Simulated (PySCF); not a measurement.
GeH2ClBr, SMILES [Cl][GeH2][Br]. Atoms are numbered in the order given.

```xyz
5

Ge     0.6860     0.5462     0.0000
Cl    -0.8584     2.0502     0.0000
Br    -0.2953    -1.5348     0.0000
H      1.4880     0.6945     1.2925
H      1.4880     0.6945    -1.2925
```
Charge 0, spin multiplicity 1.

Coordinates come from a r2SCAN-D4/def2-SVP optimisation.

These are PySCF with M06-2X/def2-TZVPD values and carry that method's errors.

Mulliken values depend strongly on the basis, most of all with diffuse functions as here. ESP charges are fitted to the potential on shells at 1.4 to 2.0 van der Waals radii. Atomic charges (e):

```
atom  Mulliken  meta-Löwdin    IAO  ESP fit
----  --------  -----------  -----  -------
Ge1       0.42         0.74   0.79        ?
Cl2      -0.39        -0.32  -0.33        ?
Br3      -0.31        -0.28  -0.26        ?
H4        0.14        -0.07  -0.10        ?
H5        0.14        -0.07  -0.10        ?
```

Problem. Complete the blanks. (The exact figures need the calculation; the answer reports its results.)

Solution. 
- Ge1, ESP fit: 0.05
- Cl2, ESP fit: -0.12
- Br3, ESP fit: -0.09
- H4, ESP fit: 0.08
- H5, ESP fit: 0.08
